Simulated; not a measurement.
All-electron atom: Mc in [Rn] 5f14 6d10 7s2 7p2 7d1 (a chosen configuration; the ground configuration is not known). All-electron calculation, Dirac Kohn-Sham, PBEsol, spin-unpolarised, spherical densities, point nucleus; open shells fill j = l - 1/2 first. Program: a radial shooting solver on a logarithmic mesh with Libxc functionals.

X-ray form factor f0, the Fourier transform of the density (f0(0) = 115):

sin(theta)/lambda (1/angstrom),f0 (electrons)
0.05,112.800
0.1,109.113
0.15,104.156
0.2,98.627
0.25,93.115
0.3,87.914
0.4,78.745
0.5,71.055
0.6,64.512
0.8,54.022
1,46.200
1.25,39.115
1.5,33.922
2,26.145

Cost: the calculation behind this took 0.37 s (wall time) on one thread (processor not recorded).
